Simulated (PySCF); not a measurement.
Run record: geometry optimisation, `[CH3][SbH][CH2][SiH3]`.

Method: PBE0-D3(BJ)/def2-SVP geometry optimisation, gas phase, def2 core potentials past Kr (PySCF 2.14.0). Start geometry: GFN2-xTB. A driver script takes a list of jobs; this job's settings line and coordinates (Å) are shown.

Input:
```
{"job": {"xc": "PBE0", "basis": "def2-SVP", "d3": "d3bj", "grid": 1, "maxiter": 30, "shake": 0.01, "kind": "geom"}, "charge": 0, "multiplicity": 1}
C      2.007290    -0.214180     0.573010
Sb     0.556910     1.415430     0.805350
C     -0.838340     0.602040    -0.668290
Si    -1.786440    -0.850710     0.002620
H      1.665550    -1.052200     1.141350
H      2.958170     0.134890     0.916740
H      2.065500    -0.473460    -0.475480
H      1.377530     2.373940    -0.395240
H     -1.485100     1.417120    -0.938800
H     -0.241300     0.312690    -1.523610
H     -0.933250    -1.947840     0.406940
H     -2.575260    -0.411110     1.185480
H     -2.765440    -1.323500    -1.040390
```

Output:
```
step   0  E = -610.98289546  max force = 0.020420
step   1  E = -610.98669784  max force = 0.004340
step   2  E = -610.98692586  max force = 0.001654
step   3  E = -610.98696589  max force = 0.000468
step   4  E = -610.98697444  max force = 0.000326
optimisation converged
```

Energies in Eh; «max force» is the largest Cartesian gradient component in Eh/bohr.

Q: How much energy does the optimisation release, in kJ/mol?

A: E(step 0) − E(last step) = 0.004079 Eh, which is 10.7 kJ/mol.

Q: Give the first gradient maximum in eV/Å.

A: With 1 Eh/bohr = 51.422 eV/Å, 1.050 eV/Å.

Main results: final energy -610.98697 Eh after 4 steps; dipole 0.77 D.

Q: Where do the atoms end?

A: 0.039 Å rms from the input after alignment:
```
atom  x, y, z in Å
C1     2.1281   -0.2208    0.5681
Sb2    0.7091    1.4097    0.7848
C3    -0.6995    0.6202   -0.6937
Si4   -1.7167   -0.8239   -0.0646
H5     1.7759   -1.0855    1.1474
H6     3.1059    0.0931    0.9596
H7     2.2319   -0.5053   -0.4878
H8     1.5135    2.3941   -0.3758
H9    -1.3697    1.4485   -0.9754
H10   -0.1281    0.3309   -1.5897
H11   -0.8260   -1.9486    0.3624
H12   -2.5309   -0.4068    1.1197
H13   -2.6463   -1.3440   -1.1165
```

The run took 22 s on one thread, Intel Xeon 6975P-C (x86_64), shared host, and the process peaked at 0.51 GiB of memory.
Labels such as C1 count atoms from 1, the log's own numbers from 0.
